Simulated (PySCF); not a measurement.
Molecule: N-methylpyrrolidin-2-one (C1(=O)N(C)CCC1, C₅H₉NO).

Cartesian coordinates in Å; atom numbers follow the order of the lines, from 1:
```xyz
16

C     2.1433   -0.0668    0.2900
N     0.7241   -0.0946    0.1039
C     0.0220    0.8432   -0.7372
C    -1.3936    0.2595   -0.8117
C    -1.5268   -0.5342    0.4833
C    -0.0965   -0.8950    0.8511
O     0.2689   -1.7091    1.6697
H     2.4811    0.9040    0.6941
H     2.6773   -0.2505   -0.6575
H     2.3984   -0.8587    1.0076
H     0.0288    1.8587   -0.2925
H     0.5003    0.9218   -1.7278
H    -1.4648   -0.4189   -1.6757
H    -2.1598    1.0363   -0.9382
H    -1.9358    0.0722    1.3092
H    -2.1446   -1.4391    0.4115
```

Geometry PBE0-D3(BJ)/def2-SVP throughout; GIAO in PySCF 2.14, gas phase, one conformer, non-relativistic; equivalent atoms averaged; functional PBE0.

Question: How do the shifts δ (against TMS, NH3, H2O at the same level) depend on the basis set? (a selection of nuclei; ppm; last column core-seconds on shared hosts with different chips, so compare them loosely)

Answer: 
```tsv
basis set	functions	C6	C3	C1	C4	N2	O7	H8/H9/H10	H11/H12	H13/H14	core-s
STO-3G	44	110.6	46.4	32.8	27.4	53.3	368.9	2.17	2.12	1.46	3.9
pcSseg-0	81	182.4	50.8	30.6	20.7	117.4	430.8	2.85	3.06	1.85	12
6-31G	81	163.6	47.8	27.8	20.9	108.0	359.0	2.83	3.21	1.82	8.7
6-31G*	116	159.5	46.7	28.0	19.8	105.3	336.9	2.62	3.08	1.72	13
cc-pVDZ	143	165.3	48.6	27.8	21.0	121.4	364.9	2.61	3.00	1.61	27
def2-SVP	143	165.4	46.9	26.9	18.8	117.2	366.3	2.53	2.85	1.51	25
pcSseg-1	164	173.5	49.8	28.5	20.8	129.6	390.9	2.76	3.07	1.73	32
aug-cc-pVDZ	242	169.5	48.2	27.1	20.9	120.6	347.1	2.87	3.26	1.88	58
6-311+G(2d,p)	243	173.0	49.1	27.5	20.6	127.2	364.3	2.75	3.17	1.81	38
def2-TZVP	271	174.4	50.3	28.1	21.2	130.0	375.2	2.73	3.15	1.82	68
```

Question: Which nucleus among those listed moves most, in ppm?

Answer: O7 (amide-type carbonyl oxygen): from 336.9 ppm with 6-31G* to 430.8 ppm with pcSseg-0. The smallest spread is 0.43 ppm, at H13/H14. Proton shifts span only some 12 ppm, so a few tenths of a ppm matter as much there as several ppm in carbon.

Question: Taking the largest basis, def2-TZVP (271 functions), as the yardstick, rank the others by their worst heavy-atom deviation.

Answer: cc-pVDZ 10.3 ppm (143 functions), 6-311+G(2d,p) 10.9 ppm (243 functions), def2-SVP 12.8 ppm (143 functions), pcSseg-1 15.7 ppm (164 functions), 6-31G 22.0 ppm (81 functions), aug-cc-pVDZ 28.1 ppm (242 functions), 6-31G* 38.4 ppm (116 functions), pcSseg-0 55.5 ppm (81 functions), STO-3G 76.7 ppm (44 functions).

A small basis that lands close on one nucleus may do so by chance; judge by the trend and by all nuclei.
